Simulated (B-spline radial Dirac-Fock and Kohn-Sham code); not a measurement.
**Sg⁹⁷⁺: scattering cross sections and density moments**

System: seaborgium as Sg⁹⁷⁺, configuration [He] 2s2 2p5 (predicted ground configuration).

The run's input, task.json:

```json
{"items": [{
  "Z": 106,
  "q": 97,
  "cfg": [[1, 0, 2], [2, 0, 2], [2, 1, 5]],
  "A": 269,
  "rrms": 5.9666,
  "do": ["scatter"],
  "s": [0.0, 0.1, 0.12, 0.14, 0.17, 0.21, 0.26, 0.31, 0.38, 0.47, 0.57, 0.7, 0.85, 1.04, 1.26, 1.54, 1.88, 2.29, 2.8, 3.41, 4.16, 5.07, 6.19],
  "pz": [0, 0.1, 0.14, 0.18, 0.25, 0.34, 0.46, 0.63, 0.86, 1.2, 1.6, 2.2, 2.9, 4.0, 5.4, 7.4, 10.0, 14.0, 19.0, 25.0, 34.0],
  "hv_scatter": [2000, 5000, 10000, 30000, 50000, 100000, 500000, 1000000]
}]}
```

Launch: `python xray_run.py task.json out`

Calculated with a radial atomic solver, using relativistic Hartree-Fock (Dirac-Fock) wave functions, averaged over the configuration.

* Sum of ⟨r⟩: 0.3221 bohr
* Sum of ⟨r²⟩: 0.01638 bohr²
* Sum of ⟨1/r⟩: 576.52 per bohr
* Langevin diamagnetic susceptibility: -0.0130 × 10⁻⁶ cm³/mol
* Lamb shielding (α²/3)Σ⟨1/r⟩: 10230 ppm

Coherent scattering is the Thomson cross section weighted by f₀², without anomalous dispersion; incoherent scattering is Klein-Nishina weighted by S. The Lamb formula is the non-relativistic shielding expression. Electron correlation is left out. A dash stands where the photon energy is too low for the impulse approximation behind that column.

```csv
hν (keV),coherent (b),incoherent (b),incoherent per electron (b)
2,53.87,–,–
5,53.77,–,–
10,53.42,–,–
30,49.93,–,–
50,44.04,–,–
100,28.00,–,–
500,2.983,2.070,0.230
1000,0.8947,1.714,0.190
```

Incoherent scattering overtakes coherent scattering between 500 and 1000 keV.
